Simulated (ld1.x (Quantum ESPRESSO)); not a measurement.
americium (Am): what ld1.x (Quantum ESPRESSO) 7.5 does with a changed input

Command:

```bash
ld1.x < Am.in > Am.out
```

Input:

```
&input
   title='Am', zed=95., rel=1, dft='PBE', iswitch=3,
   config='[Rn] 5f6 6d1 6f-2 7s0 7p0',
   nld=4, rlderiv=3.60, eminld=-7.0, emaxld=5.0, deld=0.02
 /
 &inputp
   pseudotype=2, tm=.false., lloc=0,
   nlcc=.false.,
   file_pseudopw='Am.UPF', file_wfcaegen='ae.wfc', file_wfcncgen='nc.wfc', file_beta='beta', file_chi='chi'
 /
4
6P  2  1   6.00   0.00  2.30  2.30  0.0
6D  3  2   1.00   0.00  3.10  3.10  0.0
6F  4  3  -2.00  -0.10  3.30  3.30  0.0
6S  1  0   2.00   0.00  1.30  1.30  0.0
 &test
   configts(1)='6s2 6p6 6d1 7s0 7p0'
 /
```

This is an input that runs to its end, with one change: tm switched.

Task: How does the run end?

Result: The program runs through. The occupied levels of the test differ from the all-electron ones by at most 0.00005 Ry (unchanged input: 0.00005 Ry).

```
     Computing logarithmic derivative in   3.58727
     Message from routine compute phi:
     negative determinant

      ld=  -0.835455 f2ae  1.271960 faenor  0.664744
     Computing logarithmic derivative in   3.58727
     Computing the partial wave expansion
       no projector for channel:   0
     R is outside the sphere for l=    1 j= 0.00
     R is outside the sphere for l=    2 j= 0.00
     R is outside the sphere for l=    3 j= 0.00

     ---------------------- Testing the pseudopotential ----------------------

     Am
     scalar relativistic calculation

     atomic number is 95.00   valence charge is 11.00
     dft =PBE   lsd =0 sic =0 latt =0  beta=0.20 tr2=1.0E-14
     mesh =1293 r(mesh) =  99.09937 xmin = -7.00 dx = 0.01250

     n l     nl             e AE (Ry)        e PS (Ry)    De AE-PS (Ry)
     1 0     6S   1( 2.00)       -4.98030       -4.98036        0.00005
     2 1     6P   1( 6.00)       -2.86653       -2.86653        0.00000
     3 2     6D   1( 1.00)       -1.06401       -1.06401        0.00000
     2 0     7S   1( 0.00)       -1.15079       -1.16017        0.00938  !
     3 1     7P   1( 0.00)       -0.76672       -0.77122        0.00449

     eps = 5.6E-15  iter =  3

     Etot =  -60779.210191 Ry,  -30389.605095 Ha, -826943.282113 eV
     Etotps =   -68.124607 Ry,     -34.062304 Ha,    -926.882499 eV

     Ekin =      17.032532 Ry,       8.516266 Ha,     231.739407 eV
     Encl =    -123.503558 Ry,     -61.751779 Ha,   -1680.351516 eV
     Ehrt =      42.262443 Ry,      21.131222 Ha,     575.009831 eV
     Ecxc =      -8.008001 Ry,      -4.004000 Ha,    -108.954400 eV
     Epseu=       4.091977 Ry,       2.045988 Ha,      55.674180 eV

     ---------------------- End of pseudopotential test ----------------------
```

Cost: of two timed runs behind this, the shorter took 2.2 s of wall time and the longer 5.1 s, on one thread (processor not recorded).
